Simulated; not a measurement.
In2(mu-Cl)2(Me)4 (C4H12Cl2In2), SMILES [CH3][In]([CH3])[Cl].[CH3][In]([CH3])[Cl] (of the two monomers; the molecule is their bridged dimer), neutral, multiplicity 1. Atoms are numbered in the order given.

```xyz
20

In     1.8682    -0.0403    -0.0517
In    -1.8603     0.0339    -0.0706
Cl     0.0423     1.7878    -0.3373
C      2.1644    -0.0731     2.0704
H      2.2661    -1.1126     2.4127
H      1.2842     0.3803     2.5467
H      3.0619     0.4921     2.3582
C      2.8462    -0.0406    -1.9565
H      3.8417    -0.5023    -1.8996
H      2.9452     0.9944    -2.3133
H      2.2216    -0.6063    -2.6613
Cl    -0.0318    -1.7934    -0.3431
C     -2.1783     0.0606     2.0485
H     -3.0889    -0.4894     2.3245
H     -2.2643     1.1003     2.3946
H     -1.3113    -0.4110     2.5313
C     -2.8186     0.0395    -1.9851
H     -3.0207    -0.9950    -2.2969
H     -2.1361     0.5074    -2.7077
H     -3.7628     0.6013    -1.9594
```

Geometry: PBE0-D3(BJ)/def2-SVP. The isomer is the one that the SMILES or the coordinates give; other isomers of the formula were not compared. The def2 effective core potentials stand for the cores of In; spin–orbit coupling is left out.

Two levels are set side by side: PBE-D3(BJ)/def2-SVP and PBE0-D3(BJ)/def2-SVP. Each level has its own optimised geometry; the coordinates shown are those of the second. Differences are taken from unrounded values.

```csv
quantity,PBE0-D3(BJ),PBE-D3(BJ),PBE-D3(BJ) minus PBE0-D3(BJ)
mean bond length (Å),1.608,1.621,0.013
bond In1–Cl3 (Å),2.600,2.625,0.025
bond In1–C4 (Å),2.143,2.162,0.019
bond In1–C8 (Å),2.141,2.161,0.020
bond In1–Cl12 (Å),2.602,2.627,0.025
bond In2–Cl3 (Å),2.601,2.626,0.025
bond In2–Cl12 (Å),2.599,2.625,0.025
bond In2–C13 (Å),2.143,2.162,0.019
bond In2–C17 (Å),2.141,2.161,0.020
bond C4–H5 (Å),1.099,1.107,0.008
bond C4–H6 (Å),1.099,1.106,0.007
bond C4–H7 (Å),1.099,1.107,0.008
bond C8–H9 (Å),1.099,1.106,0.007
bond C8–H10 (Å),1.099,1.107,0.007
bond C8–H11 (Å),1.099,1.106,0.008
bond C13–H14 (Å),1.099,1.107,0.008
bond C13–H15 (Å),1.099,1.107,0.008
```

Exact exchange shortens and stiffens bonds; PBE has none. Differences between two approximate levels are no errors against the true value.
